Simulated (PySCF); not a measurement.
Geometry (Å), X unknown:
```
atom      x      y      z
  X1   0.15   0.29  -2.03
  N2   0.17   0.31   0.36
  C3   0.95  -0.81   0.88
  C4  -1.19   0.36   0.89
  H5   0.65   1.18   0.59
  H6   1.97  -0.77   0.48
  H7   0.49  -1.75   0.54
  H8   0.99  -0.81   1.98
  H9  -1.20   0.39   1.99
 H10  -1.71   1.24   0.49
 H11  -1.74  -0.54   0.56
 H12   1.88   0.31  -2.25
 H13  -0.75   1.78  -2.24
 H14  -0.70  -1.23  -2.18
```

Total charge 0, multiplicity 1, PBE0-D3(BJ)/def2-SVP geometry.

GIAO shieldings of the other atoms, PBE0, x2c-TZVPall-2c with free s on X and pcSseg-1 elsewhere, two-component X2C with screened spin–orbit coupling, gas phase (PySCF).

```
              atoms  spin-free (ppm)  with spin–orbit (ppm)
                 N2            226.5                  231.6
              C3/C4            144.3                  144.6
                 H5            30.39                  30.39
H6/H7/H8/H9/H10/H11            28.81                  28.77
        H12/H13/H14            26.36                  24.22
```

The difference holds spin–orbit coupling.

Task: What is X, and roughly what is its own shielding with spin–orbit coupling?

Result: X is indium (In); σ = 3694 ppm at X1. The compound is In(NHMe2)H3, C2H10InN.

Timing: of two timed runs behind this (inputs of 14 atoms), the shorter took 45 s of wall time and the longer 2.2 min, on one thread of Arm Neoverse V1. The hosts were shared with other jobs.
